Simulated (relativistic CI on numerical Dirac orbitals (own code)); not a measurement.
**Inner-shell lines of Re62+**

Computed by Dirac-Coulomb-Breit CI, orbitals from a KLI potential per configuration, model QED (radiative potential, 1s self-energy scaled to tabulated hydrogen-like ionisation energies), valence Slater integrals scaled by 0.9 (own radial code, finite nucleus).

Configuration list (outside the closed core 1s2 2s2): 2p6 3s2 3p, 2p5 3s2 3p 3d, 2p5 3s2 3p 4s, 2p5 3s2 3p 4d, 2p5 3s 3p2 4s, 2p6 3s 3p2. Levels of other configurations are missing.

The table holds the strongest lines. The upper levels have an inner-shell vacancy. Auger decay, open to those above the ionisation limit, is not computed, and radiative decays to configurations outside the model are missing too. Absolute energies can be off by a few tenths of a per cent, and at this charge the scaling can make term splittings too narrow, so close lines can change order. LS names give the leading component, which can be well under half, for lower levels too. Brackets number the levels in order of energy.

```
 E (eV)                        Upper                   Lower   A (s⁻¹)  gA (s⁻¹)
 9135.0    2p5 3s2 3p 3d 4D_3/2 [13]  2p6 3s2 3p 2P°_1/2 [1]  9.58e+13  3.83e+14
 9156.7    2p5 3s2 3p 3d 2D_3/2 [32]  2p6 3s2 3p 2P°_3/2 [3]  9.20e+13  3.68e+14
 9219.9    2p5 3s2 3p 3d 2D_3/2 [37]  2p6 3s2 3p 2P°_3/2 [3]  7.96e+13  3.19e+14
 9237.0    2p5 3s2 3p 3d 2D_5/2 [40]  2p6 3s2 3p 2P°_3/2 [3]  6.67e+13  4.00e+14
 9247.0    2p5 3s2 3p 3d 2P_3/2 [43]  2p6 3s2 3p 2P°_3/2 [3]  1.06e+14  4.24e+14
 9257.7    2p5 3s2 3p 3d 2P_1/2 [45]  2p6 3s2 3p 2P°_3/2 [3]  2.23e+14  4.46e+14
 9267.4    2p5 3s2 3p 3d 2D_5/2 [47]  2p6 3s2 3p 2P°_3/2 [3]  7.31e+14  4.38e+15
 9278.4    2p5 3s2 3p 3d 2P_1/2 [24]  2p6 3s2 3p 2P°_1/2 [1]  2.88e+15  5.76e+15
 9280.5    2p5 3s2 3p 3d 2D_3/2 [25]  2p6 3s2 3p 2P°_1/2 [1]  2.82e+15  1.13e+16
 9284.9    2p5 3s2 3p 3d 2D_5/2 [49]  2p6 3s2 3p 2P°_3/2 [3]  1.87e+15  1.12e+16
 9288.1    2p5 3s2 3p 3d 2P_3/2 [50]  2p6 3s2 3p 2P°_3/2 [3]  2.70e+15  1.08e+16
 9292.1    2p5 3s2 3p 3d 2S_1/2 [51]  2p6 3s2 3p 2P°_3/2 [3]  2.65e+15  5.30e+15
 9310.1    2p5 3s2 3p 3d 2D_5/2 [52]  2p6 3s2 3p 2P°_3/2 [3]  2.15e+14  1.29e+15
10621.0    2p5 3s2 3p 3d 4D_3/2 [62]  2p6 3s2 3p 2P°_3/2 [3]  1.10e+14  4.40e+14
10626.6    2p5 3s2 3p 3d 2D_3/2 [54]  2p6 3s2 3p 2P°_1/2 [1]  1.35e+15  5.39e+15
10639.7    2p5 3s2 3p 3d 2P_3/2 [65]  2p6 3s2 3p 2P°_3/2 [3]  1.67e+15  6.68e+15
10644.4    2p5 3s2 3p 3d 2D_5/2 [66]  2p6 3s2 3p 2P°_3/2 [3]  1.70e+15  1.02e+16
10645.8    2p5 3s2 3p 3d 4P_1/2 [67]  2p6 3s2 3p 2P°_3/2 [3]  1.77e+15  3.55e+15
10646.9    2p5 3s2 3p 3d 2P_1/2 [55]  2p6 3s2 3p 2P°_1/2 [1]  1.79e+15  3.57e+15
10659.9    2p5 3s2 3p 3d 2D_3/2 [56]  2p6 3s2 3p 2P°_1/2 [1]  4.19e+14  1.68e+15
11690.0  2p5 3s 3p2 4s 2F°_7/2 [114]   2p6 3s 3p2 2D_5/2 [5]  4.73e+13  3.78e+14
12058.2    2p5 3s2 3p 4d 2P_1/2 [97]  2p6 3s2 3p 2P°_1/2 [1]  1.02e+15  2.04e+15
12058.3   2p5 3s2 3p 4d 2D_5/2 [149]  2p6 3s2 3p 2P°_3/2 [3]  3.72e+14  2.23e+15
12058.4    2p5 3s2 3p 4d 2D_3/2 [98]  2p6 3s2 3p 2P°_1/2 [1]  1.01e+15  4.05e+15
12061.5   2p5 3s2 3p 4d 2P_3/2 [152]  2p6 3s2 3p 2P°_3/2 [3]  5.20e+14  2.08e+15
12066.4   2p5 3s2 3p 4d 2S_1/2 [154]  2p6 3s2 3p 2P°_3/2 [3]  1.03e+15  2.07e+15
12068.2   2p5 3s2 3p 4d 2P_3/2 [155]  2p6 3s2 3p 2P°_3/2 [3]  4.62e+14  1.85e+15
12068.7   2p5 3s2 3p 4d 2D_5/2 [156]  2p6 3s2 3p 2P°_3/2 [3]  4.78e+14  2.87e+15
12115.5   2p5 3s2 3p 4d 2D_5/2 [158]  2p6 3s2 3p 2P°_3/2 [3]  1.72e+14  1.03e+15
13475.4   2p5 3s2 3p 4d 2D_3/2 [185]  2p6 3s2 3p 2P°_1/2 [1]  3.62e+14  1.45e+15
13479.4   2p5 3s2 3p 4d 2P_1/2 [186]  2p6 3s2 3p 2P°_1/2 [1]  6.36e+14  1.27e+15
13488.7   2p5 3s2 3p 4d 2P_3/2 [215]  2p6 3s2 3p 2P°_3/2 [3]  5.64e+14  2.25e+15
13490.3   2p5 3s2 3p 4d 2D_5/2 [216]  2p6 3s2 3p 2P°_3/2 [3]  6.20e+14  3.72e+15
13493.0   2p5 3s2 3p 4d 4P_1/2 [217]  2p6 3s2 3p 2P°_3/2 [3]  6.08e+14  1.22e+15
13518.0   2p5 3s2 3p 4d 2D_3/2 [190]  2p6 3s2 3p 2P°_1/2 [1]  2.75e+14  1.10e+15
```

Cost: the run behind this took 0.26 s of wall time on one thread (processor not recorded).
